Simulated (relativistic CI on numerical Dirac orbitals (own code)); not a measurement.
## Cubic crystal-field splitting of No3+ by operator equivalents

Problem. No3+ (5f13) sits in a cubic field with the Wybourne parameters B⁴₀ = -2760 and B⁶₀ = -1150 cm⁻¹. Find the levels of its ground J multiplet, neglecting the mixing with the other J.

Working.
1. One f hole has the ground level ²F7/2 with g_J = 8/7 and the Stevens factors β = −2/1155 and γ = 4/27027.
2. Stevens form: B₄ = β B⁴₀/8 = 0.5974 and B₆ = γ B⁶₀/16 = -0.01064 cm⁻¹, in H = B₄(O₄⁰ + 5O₄⁴) + B₆(O₆⁰ − 21O₆⁴).
3. For J = 7/2 the eigenvalues are E(Γ6) = 840B₄ − 25200B₆ = 769.9, E(Γ7) = −1080B₄ − 15120B₆ = -484.4 and E(Γ8) = 120B₄ + 20160B₆ = -142.8 cm⁻¹.
4. Order and energies above the lowest: Γ7 0.0, Γ8 341.6, Γ6 1254.2 cm⁻¹. A Γ7 ground doublet has the isotropic |g| = 3.429.

Check. Diagonalising spin-orbit coupling (free-ion gap 18219 cm⁻¹, from a Dirac-Coulomb-Breit calculation) and field together in all 14 states gives Γ7 0.0, Γ8 317.9, Γ6 1255.4 cm⁻¹, with |g| = 3.419. The other multiplet starts at 18180 cm⁻¹; the differences from the hand values come from J mixing and grow with the ratio of the field to that gap.
